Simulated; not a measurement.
Values are calculated unless marked as measured or tabulated.
Dispersion coefficients C6 (hartree bohr^6) between ground-configuration atoms and ions, from the Casimir-Polder integral (3/pi) of alpha_A(iw) alpha_B(iw). Code: a radial shooting solver on a logarithmic mesh with Libxc functionals. Model: scalar-relativistic Kohn-Sham, LDA (Slater exchange, Perdew-Wang correlation), spin-polarised, spherical densities, finite nucleus; open shells are filled with parallel spins first (spin-orbit coupling, left out, can overturn this in heavy ions); Fermi nuclear charge, rms radius of each element as measured or else 0.836 A^(1/3) + 0.57 fm. Response by self-consistent Sternheimer equations with the Hartree and adiabatic LDA kernel, the relativistic mass of each level held fixed and spin-orbit coupling left out. For heavy and open-shell atoms this level of theory can miss by tens of per cent.

C6       Pt    Au+   Hg2+   Tl3+   Pb4+   Bi5+   At7+   Rn8+
Pt    363.8
Au+   189.2  106.7
Hg2+  127.1  74.81  53.77
Tl3+  92.37  56.03  40.98  31.65
Pb4+  70.66  43.81  32.47  25.33  20.44
Bi5+  56.04  35.32  26.45  20.80  16.90  14.05
At7+  37.96  24.49  18.62  14.82  12.17  10.21  7.518
Rn8+  32.09  20.88  15.96  12.77  10.53  8.860  6.565  5.746

Static polarisabilities (bohr^3): Pt ([Xe] 4f14 5d9 6s1) 37.72, Au+ ([Xe] 4f14 5d10) 14.24, Hg2+ ([Xe] 4f14 5d10) 8.161, Tl3+ ([Xe] 4f14 5d10) 5.379, Pb4+ ([Xe] 4f14 5d10) 3.849, Bi5+ ([Xe] 4f14 5d10) 2.907, At7+ ([Xe] 4f14 5d10) 1.843, Rn8+ ([Xe] 4f14 5d10) 1.522. The combination rule 2 Ca Cb / ((alpha_b/alpha_a) Ca + (alpha_a/alpha_b) Cb) gives 33.08 for Bi5+-Au+, against 35.32 from the integral.

Time and hardware: 8 timed runs behind this took 1.7 to 2.1 s of wall time each (median 1.8 s), on one thread (processor not recorded).
